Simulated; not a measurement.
Reactions of C4H11Al (`CC[CH2][AlH][CH3]`).

Gas-phase electronic energies from the program, PBE0-D4/def2-TZVP geometries. CBS: MP2 limit from def2 TZ/QZ plus the TZ coupled-cluster correction, frozen cores. This one scheme is used for every species. Triplets are unrestricted, without spin–orbit coupling. For Ga outer-core shells are correlated without core-valence functions, which leaves a few kJ/mol of doubt a bond. Scalar relativity is left out up to krypton. Each species was taken in one conformer, which may not be the lowest.

Problem. Order these by ΔE at CCSD(T)/CBS, lowest first. (An estimate is asked.)
A. `CC[CH2][AlH][CH3]` → `C[CH2][AlH][CH3]` + `[CH2]` (triplet)
B. `CC[CH2][AlH][CH3]` → `CC[CH2][AlH2]` + `[CH2]` (triplet)
C. `CC[CH2][AlH][CH3]` + `CS(C)(=O)=O` → `CCCCS(C)(=O)=O` + `[CH3][AlH2]`
D. `CC[CH2][AlH][CH3]` + `CSS` → `CCSSC` + `[CH3][AlH][CH3]`
E. `CC[CH2][AlH][CH3]` + `[OH][GaH2]` → `[CH3][AlH][O][GaH2]` + propane
F. `CC[CH2][AlH][CH3]` + `CC(C)(C)S` → `CCSC(C)(C)C` + `[CH3][AlH][CH3]`
G. `CC[CH2][AlH][CH3]` + H–F → `CC[CH2][AlH][F]` + CH₄
H. `CC[CH2][AlH][CH3]` + `OB(S)S` → `COB(S)S` + `CC[CH2][AlH2]`

Solution. G (-198.5 kJ/mol), E (-169.0 kJ/mol), D (-23.8 kJ/mol), F (-10.3 kJ/mol), C (+26.4 kJ/mol), H (+93.7 kJ/mol), A (+438.8 kJ/mol), B (+481.0 kJ/mol).

Largest T1 diagnostic: 0.015, for `[OH][GaH2]`.

Wall times of runs on species here (2 to 21 atoms): PBE0-D4/def2-TZVP relaxation (20 runs), 0.76 s to 2.1 min each on 2 to 4 threads, plus one NVIDIA H100 GPU for 2 of the runs; PBE0-D4/def2-TZVP vibrational analysis (16 runs), 1.2 s to 5.1 min each on 2 to 4 threads. They ran on various AMD EPYC, Arm Neoverse and Intel Xeon processors (where recorded). Some hosts and some GPUs were shared with other jobs. The program was a development build.
